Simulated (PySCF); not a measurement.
Isomers of C4H8O2Si2. Method: TDDFT PBE0/def2-SVPD, vertical, gas phase, core orbitals frozen in the response in PySCF. Geometries: GFN2-xTB; one conformer of each isolated species. Triplets are in the Tamm–Dancoff approximation.

A. `C#C[Si](O)(O)[SiH2]C=C`
B. `O=C(O)C#C[SiH2]C[SiH3]`
C. `O=C1OC[Si@H]1[SiH]1CC1`
D. `C#C[C@H]([SiH2][SiH3])C(=O)O`

Lowest singlet levels (six at most, fewer where fewer were computed) with oscillator strengths:

1. 5.87 eV (f 0.010); 6.05 eV (f 0.013); 6.13 eV (f 0.000); 6.21 eV (f 0.015); 6.39 eV (f 0.012); 6.47 eV (f 0.036); T1 4.31 eV
2. 4.76 eV (f 0.007); 5.03 eV (f 0.024); 5.09 eV (f 0.122); 5.35 eV (f 0.112); 5.56 eV (f 0.017); 5.71 eV (f 0.006); T1 4.05 eV
3. 5.67 eV (f 0.015); 5.81 eV (f 0.007); 6.37 eV (f 0.004); 6.54 eV (f 0.022); 6.68 eV (f 0.004); 6.72 eV (f 0.009); T1 5.17 eV
4. 4.61 eV (f 0.000); 5.46 eV (f 0.000); 5.69 eV (f 0.089); 6.44 eV (f 0.000); 6.71 eV (f 0.000); 7.01 eV (f 0.205); T1 4.19 eV

Question: Match each spectrum to its molecule.

Answer: 1 = A, 2 = C, 3 = D, 4 = B.
- A: S1 at 5.87 eV, HOMO-1→LUMO (55%), HOMO-2→LUMO (16%), HOMO-3→LUMO (12%); Löwdin shares by element: HOMO carbon 69% or more, silicon 10% or more, hydrogen 6% or more (atoms not listed hold the other 16%); LUMO silicon 37%, carbon 32% or more (atoms not listed hold the other 31%); HOMO -7.83 and LUMO -0.72 eV.
- B: S1 at 4.61 eV, HOMO→LUMO (94%); Löwdin shares by element: HOMO carbon 55% or more, oxygen 28% or more (atoms not listed hold the other 17%); LUMO carbon 61% or more, oxygen 19% or more (atoms not listed hold the other 20%); HOMO -8.22 and LUMO -1.77 eV; point group Cs, 4 of its 6 listed states under f = 0.0005.
- C: S1 at 4.76 eV, HOMO→LUMO+1 (36%), HOMO-1→LUMO+1 (26%), HOMO-1→LUMO+2 (22%); Löwdin shares by element: HOMO carbon 37% or more, silicon 23% or more, oxygen 13% or more (atoms not listed hold the other 28%); LUMO silicon 52%, carbon 17% or more (atoms not listed hold the other 31%); HOMO -7.26 and LUMO -1.29 eV.
- D: S1 at 5.67 eV, HOMO→LUMO (50%), HOMO-1→LUMO (21%), HOMO-3→LUMO (9%); Löwdin shares by element: HOMO carbon 77% or more, silicon 8% or more; LUMO silicon 27%, carbon 23% or more, oxygen 15% or more (atoms not listed hold the other 35%); HOMO -7.72 and LUMO -0.73 eV.
B and C have S1 within 0.15 eV of each other; their strongest listed levels stand at 7.01 eV (f 0.205) and 5.09 eV (f 0.122).

Time and hardware: 4 timed runs behind this (TDDFT PBE0/def2-SVPD; inputs of 16 atoms) took 81 s to 1.9 min of wall time each, on one thread of Arm Neoverse N1 or Intel Xeon at 2.7 GHz. The hosts were shared with other jobs.
